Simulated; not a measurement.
**Molecular dynamics of F2GeH4**

The input (input.yaml):

```yaml
crystal:
  periodic: [false, false, false]
  atoms:
    - { symbol: Ge, position_ang: [-0.215377, 0.032693, -0.083238] }
    - { symbol: H, position_ang: [-0.02804, -0.851467, 1.503079] }
    - { symbol: H, position_ang: [1.181834, 0.60659, 0.027842] }
    - { symbol: F, position_ang: [-1.018273, 1.217417, -1.057791] }
    - { symbol: H, position_ang: [-0.557216, -1.254972, -0.803705] }
    - { symbol: F, position_ang: [-1.483545, 0.578299, 1.354091] }
    - { symbol: H, position_ang: [-0.826984, -0.213259, 1.749622] }
basis:
  gaussian: { orbitals: def2-SVP }
hamiltonian:
  xc: hf
md:
  timestep: 0.5
  n_steps: 200
  ensemble: nve
  temperature: 100.0
  initial_velocities: maxwell_boltzmann
  seed: 10615
```

Launched with:

```bash
$ dft run input.yaml --threads 1 --pin off --max-ram 2048MiB --backend cpu --events-out ev --progress --plain --runs-dir out
```

It starts at the highest image of a converged band. Of that band: Neighbouring images differ by up to 1.8 eV, so the band resolves the path poorly. A vibrational analysis at the climbing image gives one clearly imaginary mode, 1611i cm⁻¹: a first-order saddle point.

Output, in part (one step line in 4, the closing report, with atoms numbered from 0):

```
md step     0: t =     0.00 fs  T =   100.0 K  F+E_penalty+E_count = -61935.35927900 eV  E_kin = 0.064630 eV  conserved = -61935.29464900 eV  (34 SCF iters)
md step     4: t =     2.00 fs  T =    89.3 K  F+E_penalty+E_count = -61935.35231232 eV  E_kin = 0.057731 eV  conserved = -61935.29458178 eV  (35 SCF iters)
md step     8: t =     4.00 fs  T =    82.4 K  F+E_penalty+E_count = -61935.34766330 eV  E_kin = 0.053233 eV  conserved = -61935.29443038 eV  (34 SCF iters)
md step    12: t =     6.00 fs  T =   140.2 K  F+E_penalty+E_count = -61935.38475993 eV  E_kin = 0.090583 eV  conserved = -61935.29417648 eV  (34 SCF iters)
md step    16: t =     8.00 fs  T =   364.2 K  F+E_penalty+E_count = -61935.52948972 eV  E_kin = 0.235406 eV  conserved = -61935.29408359 eV  (34 SCF iters)
md step    20: t =    10.00 fs  T =   769.3 K  F+E_penalty+E_count = -61935.79249257 eV  E_kin = 0.497199 eV  conserved = -61935.29529363 eV  (34 SCF iters)
md step    24: t =    12.00 fs  T =  1350.5 K  F+E_penalty+E_count = -61936.16768386 eV  E_kin = 0.872860 eV  conserved = -61935.29482433 eV  (35 SCF iters)
md step    28: t =    14.00 fs  T =  2040.4 K  F+E_penalty+E_count = -61936.61437097 eV  E_kin = 1.318740 eV  conserved = -61935.29563128 eV  (35 SCF iters)
md step    32: t =    16.00 fs  T =  2582.0 K  F+E_penalty+E_count = -61936.96393294 eV  E_kin = 1.668761 eV  conserved = -61935.29517158 eV  (35 SCF iters)
md step    36: t =    18.00 fs  T =  3017.0 K  F+E_penalty+E_count = -61937.24529132 eV  E_kin = 1.949894 eV  conserved = -61935.29539721 eV  (35 SCF iters)
md step    40: t =    20.00 fs  T =  3386.0 K  F+E_penalty+E_count = -61937.48524075 eV  E_kin = 2.188359 eV  conserved = -61935.29688148 eV  (35 SCF iters)
md step    44: t =    22.00 fs  T =  3508.1 K  F+E_penalty+E_count = -61937.56179979 eV  E_kin = 2.267276 eV  conserved = -61935.29452346 eV  (34 SCF iters)
md step    48: t =    24.00 fs  T =  3630.8 K  F+E_penalty+E_count = -61937.64336680 eV  E_kin = 2.346584 eV  conserved = -61935.29678237 eV  (33 SCF iters)
md step    52: t =    26.00 fs  T =  3425.3 K  F+E_penalty+E_count = -61937.50760301 eV  E_kin = 2.213749 eV  conserved = -61935.29385429 eV  (32 SCF iters)
md step    56: t =    28.00 fs  T =  3268.3 K  F+E_penalty+E_count = -61937.40864100 eV  E_kin = 2.112286 eV  conserved = -61935.29635500 eV  (32 SCF iters)
md step    60: t =    30.00 fs  T =  2948.6 K  F+E_penalty+E_count = -61937.19951693 eV  E_kin = 1.905691 eV  conserved = -61935.29382609 eV  (33 SCF iters)
md step    64: t =    32.00 fs  T =  2944.9 K  F+E_penalty+E_count = -61937.19910442 eV  E_kin = 1.903285 eV  conserved = -61935.29581988 eV  (33 SCF iters)
md step    68: t =    34.00 fs  T =  3103.3 K  F+E_penalty+E_count = -61937.30055734 eV  E_kin = 2.005671 eV  conserved = -61935.29488672 eV  (33 SCF iters)
md step    72: t =    36.00 fs  T =  3463.6 K  F+E_penalty+E_count = -61937.53348358 eV  E_kin = 2.238531 eV  conserved = -61935.29495209 eV  (32 SCF iters)
md step    76: t =    38.00 fs  T =  3829.0 K  F+E_penalty+E_count = -61937.77052186 eV  E_kin = 2.474668 eV  conserved = -61935.29585425 eV  (31 SCF iters)
md step    80: t =    40.00 fs  T =  3967.8 K  F+E_penalty+E_count = -61937.85923191 eV  E_kin = 2.564421 eV  conserved = -61935.29481079 eV  (31 SCF iters)
md step    84: t =    42.00 fs  T =  4019.8 K  F+E_penalty+E_count = -61937.89503540 eV  E_kin = 2.597987 eV  conserved = -61935.29704870 eV  (34 SCF iters)
md step    88: t =    44.00 fs  T =  3765.1 K  F+E_penalty+E_count = -61937.72747531 eV  E_kin = 2.433381 eV  conserved = -61935.29409386 eV  (34 SCF iters)
md step    92: t =    46.00 fs  T =  3629.2 K  F+E_penalty+E_count = -61937.64210132 eV  E_kin = 2.345577 eV  conserved = -61935.29652442 eV  (36 SCF iters)
md step    96: t =    48.00 fs  T =  3323.1 K  F+E_penalty+E_count = -61937.44125631 eV  E_kin = 2.147718 eV  conserved = -61935.29353875 eV  (27 SCF iters)
md step   100: t =    50.00 fs  T =  3211.6 K  F+E_penalty+E_count = -61937.37120132 eV  E_kin = 2.075644 eV  conserved = -61935.29555711 eV  (36 SCF iters)
md step   104: t =    52.00 fs  T =  3042.6 K  F+E_penalty+E_count = -61937.26065162 eV  E_kin = 1.966457 eV  conserved = -61935.29419465 eV  (37 SCF iters)
md step   108: t =    54.00 fs  T =  3026.9 K  F+E_penalty+E_count = -61937.25198857 eV  E_kin = 1.956288 eV  conserved = -61935.29570035 eV  (35 SCF iters)
md step   112: t =    56.00 fs  T =  3022.3 K  F+E_penalty+E_count = -61937.24914517 eV  E_kin = 1.953328 eV  conserved = -61935.29581742 eV  (39 SCF iters)
md step   116: t =    58.00 fs  T =  3005.4 K  F+E_penalty+E_count = -61937.23661189 eV  E_kin = 1.942380 eV  conserved = -61935.29423181 eV  (38 SCF iters)
md step   120: t =    60.00 fs  T =  3122.9 K  F+E_penalty+E_count = -61937.31395035 eV  E_kin = 2.018302 eV  conserved = -61935.29564812 eV  (38 SCF iters)
md step   124: t =    62.00 fs  T =  3160.2 K  F+E_penalty+E_count = -61937.33601141 eV  E_kin = 2.042466 eV  conserved = -61935.29354550 eV  (39 SCF iters)
md step   128: t =    64.00 fs  T =  3375.7 K  F+E_penalty+E_count = -61937.47827765 eV  E_kin = 2.181735 eV  conserved = -61935.29654273 eV  (38 SCF iters)
md step   132: t =    66.00 fs  T =  3408.6 K  F+E_penalty+E_count = -61937.49698281 eV  E_kin = 2.202958 eV  conserved = -61935.29402459 eV  (34 SCF iters)
md step   136: t =    68.00 fs  T =  3585.5 K  F+E_penalty+E_count = -61937.61418274 eV  E_kin = 2.317289 eV  conserved = -61935.29689361 eV  (34 SCF iters)
md step   140: t =    70.00 fs  T =  3512.6 K  F+E_penalty+E_count = -61937.56495624 eV  E_kin = 2.270179 eV  conserved = -61935.29477721 eV  (32 SCF iters)
md step   144: t =    72.00 fs  T =  3389.3 K  F+E_penalty+E_count = -61937.48618180 eV  E_kin = 2.190490 eV  conserved = -61935.29569221 eV  (33 SCF iters)
md step   148: t =    74.00 fs  T =  3078.3 K  F+E_penalty+E_count = -61937.28448412 eV  E_kin = 1.989527 eV  conserved = -61935.29495745 eV  (32 SCF iters)
md step   152: t =    76.00 fs  T =  2769.7 K  F+E_penalty+E_count = -61937.08489761 eV  E_kin = 1.790058 eV  conserved = -61935.29483966 eV  (33 SCF iters)
md step   156: t =    78.00 fs  T =  2640.4 K  F+E_penalty+E_count = -61937.00246531 eV  E_kin = 1.706496 eV  conserved = -61935.29596963 eV  (32 SCF iters)
md step   160: t =    80.00 fs  T =  2624.3 K  F+E_penalty+E_count = -61936.98979467 eV  E_kin = 1.696063 eV  conserved = -61935.29373192 eV  (32 SCF iters)
md step   164: t =    82.00 fs  T =  2939.9 K  F+E_penalty+E_count = -61937.19627278 eV  E_kin = 1.900034 eV  conserved = -61935.29623868 eV  (32 SCF iters)
md step   168: t =    84.00 fs  T =  3140.3 K  F+E_penalty+E_count = -61937.32326116 eV  E_kin = 2.029553 eV  conserved = -61935.29370857 eV  (32 SCF iters)
md step   172: t =    86.00 fs  T =  3435.8 K  F+E_penalty+E_count = -61937.51719533 eV  E_kin = 2.220583 eV  conserved = -61935.29661233 eV  (33 SCF iters)
md step   176: t =    88.00 fs  T =  3439.8 K  F+E_penalty+E_count = -61937.51755703 eV  E_kin = 2.223150 eV  conserved = -61935.29440672 eV  (34 SCF iters)
md step   180: t =    90.00 fs  T =  3478.2 K  F+E_penalty+E_count = -61937.54456147 eV  E_kin = 2.247941 eV  conserved = -61935.29662005 eV  (35 SCF iters)
md step   184: t =    92.00 fs  T =  3326.1 K  F+E_penalty+E_count = -61937.44490281 eV  E_kin = 2.149635 eV  conserved = -61935.29526812 eV  (35 SCF iters)
md step   188: t =    94.00 fs  T =  3152.3 K  F+E_penalty+E_count = -61937.33208122 eV  E_kin = 2.037308 eV  conserved = -61935.29477371 eV  (35 SCF iters)
md step   192: t =    96.00 fs  T =  2986.6 K  F+E_penalty+E_count = -61937.22541448 eV  E_kin = 1.930268 eV  conserved = -61935.29514638 eV  (36 SCF iters)
md step   196: t =    98.00 fs  T =  2798.5 K  F+E_penalty+E_count = -61937.10273778 eV  E_kin = 1.808684 eV  conserved = -61935.29405426 eV  (35 SCF iters)
md step   200: t =   100.00 fs  T =  2785.9 K  F+E_penalty+E_count = -61937.09690871 eV  E_kin = 1.800518 eV  conserved = -61935.29639036 eV  (35 SCF iters)
Total energy: -61937.09690871 eV, -2276.1463289230 hartree
Atom 0 at    -0.433344     0.236709    -0.122220 Å, force    -1.908405     0.605318     3.222090 eV/Å
Atom 1 at     4.935775    -7.615651     7.267285 Å, force    -0.196657    -0.008473    -0.242446 eV/Å
Atom 2 at     0.882196     0.560591     0.548160 Å, force     0.134535     0.319800    -0.341624 eV/Å
Atom 3 at    -0.620666     1.125732    -1.606324 Å, force    -0.232723    -0.521523     1.272925 eV/Å
Atom 4 at    -0.707515    -1.241540    -0.270457 Å, force    -0.209018     0.052806    -0.512198 eV/Å
Atom 5 at    -1.617806     0.642358     1.366710 Å, force     2.215614    -0.456384    -3.641204 eV/Å
Atom 6 at     5.400953    -7.595942     7.841323 Å, force     0.196654     0.008455     0.242457 eV/Å
Dipole moment:     0.461282    -0.361220    -0.213330 e Å
```

The run went to its last step. The conserved energy stayed within 0.38 meV per atom of its start (net change -0.25 meV per atom), so the integration is sound. The kinetic energy rose, since the run started high on the potential surface and went downhill. It ends in pieces (F2GeH2 + H2), so much of that is their flight and rotation, not heat. A run of 0.1 ps of so small a system gives no equilibrium averages. The orbitals stay closed-shell, which can raise the energy where a bond breaks towards radicals; this wasn't checked here.

Between its relaxed ends the band would form Ge1–F6, H2–H7 and break Ge1–H2, F6–H7. These pairs go: Ge1–F6 1.99 → 1.95 Å, H2–H7 1.05 → 0.74 Å, Ge1–H2 1.83 → 12.05 Å, F6–H7 1.10 → 12.61 Å. In the last frame they stand as after the step (other bonds may differ from the relaxed reactants and products). It ends as F2GeH2 + H2. Pairs count as bonded within 1.25 times the sum of covalent radii (0.12 Å more for H–H).

Last frame:

```xyz
7
Properties=species:S:1:pos:R:3
Ge -0.433 0.237 -0.122
H 4.936 -7.616 7.267
H 0.882 0.561 0.548
F -0.621 1.126 -1.606
H -0.708 -1.242 -0.271
F -1.618 0.642 1.367
H 5.401 -7.596 7.841
```

The run took 110 s on 1 thread of AMD EPYC 9R45 96-Core Processor (Zen 5), on a shared host, peak memory 0.18 GiB.
